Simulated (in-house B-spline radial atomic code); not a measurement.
Inner levels of meitnerium as electrons are removed. A shift is the extra binding of the orbital against the neutral atom ([Rn] 5f14 6d7 7s2). Computed with a radial B-spline atomic code at the basis-set limit: non-relativistic Hartree-Fock, average of the configuration, point nuclei.

For ions that NIST doesn't list, the configuration is carried over from the isoelectronic series.

This level leaves out relativity, spin-orbit splitting included, which matters for heavy ions.

| ion | configuration | shift of 4s (eV) | shift of 3p (eV) | shift of 2s (eV) | radius of 4s (bohr) | radius of 3p (bohr) | radius of 2s (bohr) | Σ<r²> (bohr²) | change of density at nucleus (bohr⁻³) |
| --- | --- | --- | --- | --- | --- | --- | --- | --- | --- |
| Mt48+ | [Kr] 4d10 4f14 5s1 | 1718.28 | 1815.17 | 1864.01 | 0.28711 | 0.1333 | 0.057588 | 3.2297 | -360.34 |
| Mt49+ | [Kr] 4d10 4f14 | 1771.46 | 1874.32 | 1925.63 | 0.28692 | 0.13328 | 0.057587 | 2.9306 | -1588.53 |
| Mt50+ | [Kr] 4d10 4f13 | 1852.72 | 1975.42 | 2029.36 | 0.28584 | 0.1332 | 0.057588 | 2.8298 | -1502.46 |
| Mt51+ | [Kr] 4d10 4f12 | 1934.7 | 2077.76 | 2134.53 | 0.28477 | 0.13311 | 0.057589 | 2.7316 | -1414.38 |
| Mt52+ | [Kr] 4d10 4f11 | 2017.4 | 2181.33 | 2241.12 | 0.28369 | 0.13303 | 0.05759 | 2.6361 | -1324.23 |
| Mt53+ | [Kr] 4d10 4f10 | 2100.81 | 2286.11 | 2349.15 | 0.28262 | 0.13294 | 0.057591 | 2.543 | -1232.04 |
| Mt54+ | [Kr] 4d10 4f9 | 2184.93 | 2392.11 | 2458.59 | 0.28154 | 0.13284 | 0.057592 | 2.4523 | -1137.83 |
| Mt55+ | [Kr] 4d10 4f8 | 2269.74 | 2499.32 | 2569.46 | 0.28047 | 0.13275 | 0.057593 | 2.364 | -1041.56 |
| Mt56+ | [Kr] 4d10 4f7 | 2355.26 | 2607.72 | 2681.74 | 0.2794 | 0.13265 | 0.057594 | 2.2778 | -943.24 |
| Mt57+ | [Kr] 4d10 4f6 | 2441.47 | 2717.31 | 2795.44 | 0.27833 | 0.13255 | 0.057595 | 2.1938 | -842.88 |
| Mt58+ | [Kr] 4d10 4f5 | 2528.36 | 2828.08 | 2910.55 | 0.27727 | 0.13244 | 0.057595 | 2.1119 | -740.48 |
| Mt59+ | [Kr] 4d10 4f4 | 2615.95 | 2940.02 | 3027.07 | 0.27621 | 0.13234 | 0.057596 | 2.032 | -636.03 |
| Mt60+ | [Kr] 4d10 4f3 | 2704.22 | 3053.14 | 3144.99 | 0.27515 | 0.13223 | 0.057597 | 1.9541 | -529.53 |
| Mt61+ | [Kr] 4d10 4f2 | 2793.16 | 3167.41 | 3264.32 | 0.27409 | 0.13211 | 0.057597 | 1.8779 | -421 |
| Mt62+ | [Kr] 4d10 4f1 | 2882.78 | 3282.84 | 3385.05 | 0.27304 | 0.132 | 0.057598 | 1.8036 | -310.43 |
| Mt63+ | [Kr] 4d10 | 2973.08 | 3399.42 | 3507.19 | 0.27199 | 0.13188 | 0.057598 | 1.7311 | -197.79 |
| Mt64+ | [Kr] 4d9 | 3058.16 | 3508.61 | 3628.79 | 0.27114 | 0.13175 | 0.05759 | 1.6462 | -66.326 |
| Mt65+ | [Kr] 4d8 | 3143.74 | 3618.59 | 3751.43 | 0.27029 | 0.13162 | 0.057582 | 1.5627 | 66.882 |
| Mt66+ | [Kr] 4d7 | 3229.81 | 3729.36 | 3875.11 | 0.26945 | 0.13149 | 0.057574 | 1.4806 | 201.85 |
| Mt67+ | [Kr] 4d6 | 3316.39 | 3840.91 | 3999.82 | 0.26861 | 0.13135 | 0.057565 | 1.3997 | 338.58 |
| Mt68+ | [Kr] 4d5 | 3403.47 | 3953.25 | 4125.57 | 0.26777 | 0.13121 | 0.057557 | 1.3202 | 477.03 |
| Mt69+ | [Kr] 4d4 | 3491.05 | 4066.38 | 4252.34 | 0.26694 | 0.13108 | 0.057548 | 1.242 | 617.24 |
| Mt70+ | [Kr] 4d3 | 3579.12 | 4180.28 | 4380.15 | 0.26612 | 0.13094 | 0.057539 | 1.165 | 759.21 |

Run times: 24 timed runs behind this took 0.04 to 0.15 s of wall time each (median 0.07 s), on one thread (processor not recorded).
